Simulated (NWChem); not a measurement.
```json
[
 {"": "A", "SMILES": "[SiH3]B[SiH3]", "formula": "BSi2H7", "geometry optimised at": "PBE0/def2-SVP"},
 {"": "B", "SMILES": "[NH2][Ga]([NH2])[F]", "formula": "GaN2H4F", "geometry optimised at": "PBE0/def2-SVP"},
 {"": "C", "SMILES": "[SiH3]N[SiH3]", "formula": "Si2NH7", "geometry optimised at": "PBE0/def2-SVP"},
 {"": "D", "SMILES": "[AlH2][Cl]", "formula": "AlH2Cl", "geometry optimised at": "PBE0/def2-SVP"}
]
```

Task: Rank by vertical ionisation energy (ΔSCF), lowest first, as NWChem gives it at PBE/def2-SVP. Flexible species stand in one conformer each, which need not be the lowest.

Result: B (8.89 eV), C (9.10 eV), A (9.76 eV), D (10.49 eV)
